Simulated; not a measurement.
Consider the ligand exchange at the Si–C bond: `F[CH]([SiH3])[GeH3]` + `C=CCN` → `C=CCN[SiH3]` + `F[CH2][GeH3]`.

Calculated with an electronic-structure code (gas phase, PBE0-D4/def2-TZVP geometries, no zero-point term in ΔE). CBS: MP2 limit from def2 TZ/QZ plus the TZ coupled-cluster correction, frozen cores. Functionals use def2-TZVPP. B3LYP here is the variant with VWN-RPA as its local correlation; programs differ in this. For Ge outer-core shells are correlated without core-valence functions, which leaves a few kJ/mol of doubt a bond. Scalar relativity is left out up to krypton. One conformer a species, not always the lowest.

| level | ΔE (kJ/mol) | difference from CCSD(T)/CBS |
| --- | --- | --- |
| PBE-D4 | -58.3 | 4.9 |
| r2SCAN-D4 | -64.1 | -0.9 |
| PBE0-D4 | -62.5 | 0.7 |
| B3LYP-D4 | -67.0 | -3.8 |
| ωB97X-V | -64.7 | -1.5 |
| ωB97M-V | -64.2 | -1.0 |
| B2PLYP | -68.2 | -5.0 |
| PBE | -58.3 | 4.9 |
| r2SCAN | -63.8 | -0.6 |
| PBE0 | -62.5 | 0.7 |
| B3LYP | -67.3 | -4.1 |
| HF/def2-TZVPP | -77.9 | -14.7 |
| MP2/def2-TZVPP | -68.9 | -5.7 |
| SCS-MP2/def2-TZVPP | -69.8 | -6.6 |
| CCSD/def2-TZVPP | -66.7 | -3.5 |
| CCSD(T)/def2-TZVPP | -64.8 | -1.6 |
| HF/def2-QZVPP | -78.7 | -15.5 |
| MP2/def2-QZVPP | -68.3 | -5.1 |
| SCS-MP2/def2-QZVPP | -69.3 | -6.1 |
| HF/CBS(def2) | -78.8 | -15.6 |
| MP2/CBS(def2) | -67.3 | -4.1 |
| CCSD/CBS(def2) | -65.1 | -1.9 |
| CCSD(T)/CBS | -63.2 | 0 |

Largest T1 diagnostic among the species: 0.012.

In def2-TZVPP, CCSD(T) changes the Hartree–Fock value by +13.1 kJ/mol (the triples alone add +1.8 kJ/mol) and MP2 changes it by +9.0 kJ/mol. From PBE to PBE0 (25 % exact exchange), in def2-TZVPP and without D4, ΔE moves by −4.2 kJ/mol.

CCSD(T)/CBS has its own doubt, a few kJ/mol and more with outer-core shells, so smaller differences from it don't rank the levels.

Wall-clock times of runs on species here (8 to 14 atoms): PBE-D4/def2-TZVPP single point (4 runs), 2 to 3.4 s each; B3LYP-D4/def2-TZVPP single point (4 runs), 3.2 to 7.5 s each; wB97X-V/def2-TZVPP single point (4 runs), 5.5 to 11 s each; wB97M-V/def2-TZVPP single point (4 runs), 7 to 16 s each; MP2/def2-QZVPP single point (4 runs), 16 to 49 s each; CCSD(T)/def2-TZVPP single point (4 runs), 61 s to 5.4 min each. They ran on 2 to 4 threads of Arm Neoverse V1 (where recorded). Some hosts were shared, and the program was a development build.
